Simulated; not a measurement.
Calculated with an electronic-structure code (gas phase, PBE0-D4/def2-TZVP geometries, no zero-point term in ΔE). CBS: MP2 limit from def2 TZ/QZ plus the TZ coupled-cluster correction, frozen cores. This one scheme is used for every species. DFT in def2-TZVPP. For Ge outer-core shells are correlated without core-valence functions, which leaves a few kJ/mol of doubt a bond. Scalar relativity is left out up to krypton. Each species was taken in one conformer, which may not be the lowest.

Reaction (substitution at a C–Ge bond): `C#C[CH](O)[GeH3]` + HCl → `C#CC(O)Cl` + GeH₄

`C#C[CH](O)[GeH3]`:

```xyz
11

C    -0.704   -0.710   -2.191
C    -0.411   -0.011   -1.257
C    -0.074    0.764   -0.083
O    -1.203    1.324    0.568
Ge    0.983   -0.364    1.186
H    -0.961   -1.313   -3.029
H     0.558    1.609   -0.369
H    -1.872    0.636    0.644
H     0.049   -1.478    1.687
H     2.205   -0.974    0.481
H     1.431    0.515    2.363
```

HCl:

```xyz
2

Cl    0.338   -0.152   -0.521
H    -0.338    0.152    0.521
```

`C#CC(O)Cl`:

```xyz
8

C     1.249   -0.032    1.420
C     0.579    0.067    0.431
C    -0.243    0.141   -0.764
O    -1.105   -0.918   -0.909
Cl   -1.132    1.732   -0.740
H     1.846   -0.112    2.298
H     0.368    0.186   -1.664
H    -1.561   -1.063   -0.072
```

GeH₄:

Cartesian coordinates in Å:
```
Ge 0.000 0.000 0.000
H -0.191 -0.644 1.379
H -0.689 1.370 -0.024
H -0.619 -0.902 -1.075
H 1.498 0.176 -0.280
```

(1) Is it downhill or uphill in electronic energy at CCSD(T)/CBS, and by how much? (Estimate.)

(2) What do these levels give: PBE0-D4, ωB97X-V, B2PLYP, PBE, r2SCAN, PBE0, HF/def2-TZVPP, SCS-MP2/def2-TZVPP, CCSD/def2-TZVPP, HF/def2-QZVPP, HF/CBS(def2), MP2/CBS(def2)? (An estimate is asked.)

Largest T1 diagnostic among the species: 0.012.

Answers

(1) Computed: Uphill: ΔE = +32.4 kJ/mol.

(2) The calculation gave: PBE0-D4 25.7, ωB97X-V 25.1, B2PLYP 24.8, PBE 19.9, r2SCAN 22.1, PBE0 23.4, HF/def2-TZVPP 21.4, SCS-MP2/def2-TZVPP 29.8, CCSD/def2-TZVPP 32.6, HF/def2-QZVPP 20.8, HF/CBS(def2) 20.7, MP2/CBS(def2) 34.3 kJ/mol.

From PBE to PBE0 (25 % exact exchange), in def2-TZVPP and without D4, ΔE moves by +3.4 kJ/mol. The D4 term adds +3.9 kJ/mol with B3LYP and +2.3 kJ/mol with PBE0; it sums over pairs of atoms, weighted by their polarisabilities, and B3LYP, whose exchange is more repulsive, gets the larger term. In def2-TZVPP, CCSD(T) changes the Hartree–Fock value by +10.1 kJ/mol (the triples alone add −1.1 kJ/mol) and MP2 changes it by +12.0 kJ/mol.

B3LYP here is the variant with VWN-RPA as its local correlation; programs differ in this.

Wall-clock times of runs on species here (2 to 11 atoms): PBE0-D4/def2-TZVPP single point (4 runs), 0.2 to 3.4 s each on 2 to 4 threads; wB97X-V/def2-TZVPP single point (4 runs), 0.6 to 9 s each on 2 to 4 threads; PBE0-D4/def2-TZVP vibrational analysis (3 runs), 1.5 s to 2.2 min each on 2 threads; PBE0-D4/def2-TZVP relaxation (4 runs), 0.65 to 52 s each on 2 to 4 threads; MP2/def2-QZVPP single point (2 runs), 19 to 29 s each on 2 to 4 threads; CCSD(T)/def2-TZVPP single point (4 runs), 0.25 s to 4.1 min each on 2 to 4 threads. They ran on Arm Neoverse V1 or Arm Neoverse V2 (where recorded). Some hosts were shared, so the times are rough. The program was a development build.
